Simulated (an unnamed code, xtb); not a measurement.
One start, two levels: Se2Zn2, start arrangement: tetrahedron, atoms in the order Zn-Se-Zn-Se.

```xyz
4

Zn     0.4440     0.9411     0.9906
Se    -0.2201     0.6908    -1.2522
Zn    -1.2349    -0.6122     0.4405
Se     1.0109    -1.0197    -0.1789
```
Charge 0, spin multiplicity 1.

With GFN2-xTB in xtb the first stationary point (minimum) lies 40.8 kcal/mol below the start; the atoms rearrange to a network that is three-dimensional, 4 bonds (2 Se with 2 neighbours, 1 Zn with 1 neighbour, 1 Zn with 3 neighbours); point group Cs.

Question: What does PBE-D3(BJ)/def2-TZVP, restricted in the unnamed code give from the same start?

Answer: A different structure: the first stationary point (first-order saddle, 68i cm⁻¹; C2v, probably held by the symmetry of the start) lies 13.9 kcal/mol below the start; after following the imaginary mode down by a further 22.8 kcal/mol, the atoms rearrange to a network that is planar, 4 bonds (2 Se with 2 neighbours, 2 Zn with 2 neighbours); point group C2v.
Distances (Å): Zn1–Zn3 2.439, Zn1–Se4 2.428, Se2–Zn3 2.428, Se2–Se4 2.367; angles (°): Zn3–Zn1–Se4 89.1, Zn3–Se2–Se4 90.9, Zn1–Zn3–Se2 89.1, Zn1–Se4–Se2 90.9. The multiplicity was held at 1; other spin states were not compared, and one may lie lower.
PBE-D3(BJ): Another start of this set ends 24.6 kcal/mol lower at this level (planar, 5 bonds (2 Se with 2 neighbours, 2 Zn with 3 neighbours); D2h). Bonds are judged by distance (1.2 times the sum of covalent radii, 1.32 for bridging hydrogen, 1.5 where pieces are held stiffly; atoms across a flat four-ring of two O, N, S or halogen bridges, and doubly bridged s-block atoms, are not joined).
